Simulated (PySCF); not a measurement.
Compound: C₆H₇ClNO (doublet state).
SMILES with atom numbers: `[H]/[C:1]=[C:2](\[CH2:3]/[CH:4]=[CH:5]/[Cl:6])[C:7]([NH2:8])=[O:9]` (hydrogens: H10 on C1; H11, H12 on C3; H13 on C4; H14 on C5; H15, H16 on N8)

Geometry (GFN2-xTB, Å), atoms numbered from 1 in this order:
```xyz
16
C6H7ClNO angstrom
C      1.1014   -1.6603    1.0370
C      0.5395   -0.8257    0.2270
C     -0.9256   -0.8603   -0.2497
C     -1.7130    0.0869    0.5846
C     -1.9175    1.3461    0.2237
Cl    -2.7816    2.4575    1.2052
C      1.3005    0.3348   -0.3626
N      2.5334    0.4846    0.1601
O      0.8499    1.0592   -1.2228
H      0.8661   -2.5340    1.5973
H     -0.9157   -0.5382   -1.2912
H     -1.3119   -1.8742   -0.1608
H     -2.0724   -0.2791    1.5361
H     -1.5540    1.7626   -0.7031
H      2.8603   -0.1693    0.8529
H      3.1330    1.2185   -0.1776
```

The hyperfine couplings belong to this conformer and change with its torsions.

Method used: UKS B3LYP, pcH-1 on C Cl H N O, non-relativistic, mean-field spin-orbit, GIAO in PySCF. One conformer (not necessarily the lowest) at the GFN2-xTB geometry, without solvent, vibrations or thermal averaging. Couplings are sensitive to structure, and on GFN2-xTB geometries they can be far from those on DFT ones. No stability test was run, so a lower SCF solution isn't excluded.

Q: Where do the isotropic ENDOR lines of N8, H10, H15, H14, H16, H13 and H11/H12 fall at 335.0 mT, to first order?

A: For S = 1/2 in fast tumbling each set of equivalent nuclei gives two lines, ν± = |νn ± a/2| to first order, with νn = g_N μN B/h and μN/h = 7.62259 MHz/T.

| nuclei | isotope | g_N | νn (MHz) | a_iso (MHz) | lower line (MHz) | upper line (MHz) |
| --- | --- | --- | --- | --- | --- | --- |
| N8 | 14N | 0.4038 | 1.03 | -1.41 | 0.33 | 1.73 |
| H10 | 1H | 5.5857 | 14.26 | 41.70 | 6.59 | 35.12 |
| H15 | 1H | 5.5857 | 14.26 | -4.66 | 11.93 | 16.59 |
| H14 | 1H | 5.5857 | 14.26 | -1.84 | 13.35 | 15.18 |
| H16 | 1H | 5.5857 | 14.26 | -1.22 | 13.65 | 14.87 |
| H13 | 1H | 5.5857 | 14.26 | 0.89 | 13.82 | 14.71 |
| H11/H12 | 1H | 5.5857 | 14.26 | 0.63 | 13.95 | 14.58 |

Q: Which pairs are centred on the nuclear Larmor frequency, and which on half the coupling?

A: Centred on νn, since |a| < 2νn: N8, H15, H14, H16, H13 and H11/H12. Centred on |a|/2 and split by 2νn: H10.

Class means assume fast exchange of nuclei equivalent by connectivity; if that motion is slow, each nucleus keeps its own coupling. H15 and H16 aren't averaged: N8 is flat or nearly so (angle sum 360°), and its turn about the short N8–C7 bond (1.35 Å) is taken as slow. The 1H value of +0.6 MHz is a mean of couplings from -7.2 to 8.5 MHz in this one geometry, not an average over conformers.

The Mulliken spin populations are largest on C1 (+1.01), C2 (-0.19) and C3 (+0.08). C1 is the only atom above +0.15.

Cost: the PySCF run behind this (16 atoms in its input) took 1.7 min of wall time on one thread of Arm Neoverse V2, with a peak memory of 1 GiB. The host was shared with other jobs.
